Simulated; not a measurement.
The numbers below are computed, except where a source is named.
The einsteinium anion Es-, configuration [Rn] 5f12 7s2.

Code: a radial shooting solver on a logarithmic mesh with Libxc functionals. Model: scalar-relativistic Kohn-Sham, PBE, spin-unpolarised, spherical densities, finite nucleus; Fermi nuclear charge, rms radius 5.85 fm (estimated from 0.836 A^(1/3) + 0.57 fm); hard spherical wall at 1.5 bohr.

Energy parts (eV):
part                       energy
total                  -916930.50
kinetic                1126652.58
electron-nucleus      -2387724.72
Hartree                 359275.15
exchange-correlation    -15133.51

Orbitals (lengths in bohr, moments of r in powers of bohr; <r^-3> diverges for s and p1/2; r(90%) holds 90 % of the orbital's charge):
| orbital | occ. | eigenvalue (eV) | <r^-3> | <r> | r(90%) | <r^4> |
|---|---|---|---|---|---|---|
| 1s | 2 | -138726.4 | - | 0.01220 | 0.0228 | 1.312e-07 |
| 2s | 2 | -26495.36 | - | 0.05115 | 0.0802 | 0.00001729 |
| 2p | 6 | -21350.20 | 65310 | 0.04873 | 0.0799 | 0.00001708 |
| 3s | 2 | -6663.003 | - | 0.1323 | 0.195 | 0.0006091 |
| 3p | 6 | -5258.962 | 16290 | 0.1383 | 0.207 | 0.0007727 |
| 3d | 10 | -4173.197 | 1683 | 0.1263 | 0.195 | 0.0006042 |
| 4s | 2 | -1600.721 | - | 0.2850 | 0.407 | 0.01200 |
| 4p | 6 | -1145.603 | 4409 | 0.3108 | 0.448 | 0.01749 |
| 4d | 10 | -733.4562 | 419.0 | 0.3222 | 0.476 | 0.02186 |
| 4f | 14 | -312.0394 | 95.43 | 0.3147 | 0.485 | 0.02359 |
| 5s | 2 | -218.5230 | - | 0.5953 | 0.844 | 0.2197 |
| 5p | 6 | -81.5892 | 1016 | 0.6797 | 0.969 | 0.3663 |
| 5d | 10 | 51.5696 | 81.18 | 0.7676 | 1.09 | 0.5698 |
| 5f | 12 | 185.1443 | 15.07 | 0.8541 | 1.18 | 0.8174 |
| 6s | 2 | 149.8781 | - | 0.9475 | 1.25 | 1.201 |
| 6p | 6 | 227.8910 | 737.9 | 0.9448 | 1.28 | 1.274 |
| 6d | 0 | 326.4286 | 95.07 | 0.9142 | 1.29 | 1.253 |
| 6f | 0 | 443.2122 | 27.75 | 0.8597 | 1.29 | 1.139 |
| 7s | 2 | 555.4120 | - | 0.9035 | 1.33 | 1.277 |
| 7p | 0 | 660.7744 | 1154 | 0.8900 | 1.33 | 1.250 |

The highest occupied level is 7s at 555.41 eV. The configuration is held as typed, so some empty levels lie below it. The electron density at the nucleus is 1.258e+07 e/bohr^3 (large components only). Summed over all electrons, <r^2> = 33.90 bohr^2, which gives a Langevin (diamagnetic) susceptibility term of -26.8 x 10^-6 cm^3/mol.

Time and hardware: the run behind this took 0.2 s of wall time on one thread (processor not recorded).
